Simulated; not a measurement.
System: C$_{3}$H$_{7}$S, charge -1, multiplicity 1. It need not be the lowest isomer of its formula. Whether it binds its extra electron was not tested at this geometry. 
Coordinates optimised at B3LYP-D3(BJ)/def2-TZVP:
SMILES: CCC[S-]
```xyz
11

C     -2.3713     0.2401    -0.1357
C     -0.9400     0.3721     0.3962
C      0.1109    -0.3115    -0.4817
S      1.8193    -0.1581     0.1464
H     -2.6641    -0.8118    -0.2176
H     -3.1016     0.7381     0.5118
H     -2.4606     0.6789    -1.1349
H     -0.6695     1.4280     0.4939
H     -0.8713    -0.0503     1.4035
H      0.0318     0.1144    -1.4934
H     -0.1709    -1.3709    -0.5795
```
Charge -1, spin multiplicity 1.

Basis-set convergence of Hartree-Fock and CCSD(T) correlation energies (hartree) with the program. Cores are frozen in the correlated levels unless marked. Spin-orbit coupling is left out. Non-relativistic. This anion needs diffuse functions, which these sets lack.

```json
[
 {"basis": "cc-pV(D+d)Z", "functions": "100", "E(HF)": "-515.21182", "E(corr, CCSD(T))": "-0.64782", "rough core time": "under 20 s"},
 {"basis": "cc-pV(T+d)Z", "functions": "227", "E(HF)": "…", "E(corr, CCSD(T))": "…", "rough core time": "2.3 min"}
]
```

**Question.** Complete the blanks.

**Answer.** 
- cc-pV(T+d)Z, E(HF): -515.26732
- cc-pV(T+d)Z, E(corr, CCSD(T)): -0.79905
